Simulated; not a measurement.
Cost and result up the ladder for cis-Ni(NH3)2(tfac)2 (C10H14F6N2NiO4) (37 atoms). Charge 0, multiplicity 3. Geometry: PBE-D4/def2-SVP.

```csv
atom,x (Å),y (Å),z (Å)
C1,-1.017,1.740,-0.447
C2,-2.319,1.997,-1.175
C3,0.136,2.482,-0.840
C4,1.418,2.296,-0.306
C5,2.556,3.216,-0.790
C6,-1.194,-2.395,0.799
C7,-2.268,-3.270,1.415
C8,-1.086,-2.353,-0.621
C9,-0.147,-1.580,-1.322
C10,-0.235,-1.553,-2.861
F11,3.055,3.927,0.250
F12,2.172,4.100,-1.738
F13,3.570,2.482,-1.302
F14,-0.697,-0.340,-3.266
F15,-1.068,-2.491,-3.372
F16,0.976,-1.733,-3.422
N17,0.303,0.603,2.967
N18,2.481,-1.113,1.390
Ni19,0.652,-0.140,1.041
O20,-1.040,0.841,0.453
O21,1.808,1.452,0.564
O22,-0.476,-1.729,1.611
O23,0.777,-0.834,-0.868
H24,-0.093,-0.147,3.551
H25,-0.439,1.305,2.839
H26,1.067,1.056,3.485
H27,2.678,-1.621,2.261
H28,3.205,-0.391,1.263
H29,2.589,-1.779,0.613
H30,-3.175,1.783,-0.507
H31,-2.373,1.289,-2.030
H32,-2.391,3.025,-1.578
H33,0.014,3.250,-1.614
H34,-3.140,-2.635,1.679
H35,-1.893,-3.716,2.356
H36,-2.618,-4.067,0.732
H37,-1.789,-2.955,-1.209
```

The program on 2 threads of AMD EPYC 7R13 on a shared host and a share (18 GiB) of an NVIDIA H100 80GB HBM3. Times are rough, and most runs start from the orbitals of an earlier one. ωB97X-V/def2-TZVP serves as the yardstick here, not as an exact answer. Differences are given only for rows in sets of like size (and for xTB, whose basis is part of the method), since another set adds its own error. Binding counts from free atoms at the same level (C triplet, F doublet, N quartet, Ni triplet, O triplet, H doublet; other spins of the atoms weren't run), without zero-point energy or a counterpoise term.

Correlated methods freeze 27 core orbitals; core or outer-core shells of Ni are correlated, in sets that lack core-valence functions. The rows differ in basis, and correlated rows in double-zeta sets carry the largest basis error. Single mean-field runs in def2-SVP, def2-TZVP are fitted with def2-universal-jkfit. No other spin state of charge 0 was run. Another isomer (triplet) lies 0.03 eV lower at PBE0-D4/def2-TZVP; other spin states weren't run for this one.

Correlated methods converge slowly with the basis, most of all in double-zeta sets.

| level | functions | wall time | binding energy per atom (eV) | difference from ωB97X-V/def2-TZVP (eV) |
| --- | --- | --- | --- | --- |
| PBE-D4/def2-SVP | 409 | 7 s | 4.72 | – |
| PBE0-D4/def2-SVP | 409 | 9.5 s | 4.55 | – |
| MP2/def2-SVP | 409 | 14 s | 4.36 | – |
| r2SCAN-D4/def2-TZVP | 811 | 15 s | 4.46 | 0.04 |
| PBE-D4/def2-TZVP (with forces) | 811 | 23 s | 4.60 | 0.18 |
| PBE0-D4/def2-TZVP | 811 | 24 s | 4.45 | 0.02 |
| ωB97X-V/def2-TZVP | 811 | 24 s | 4.43 | 0.00 |
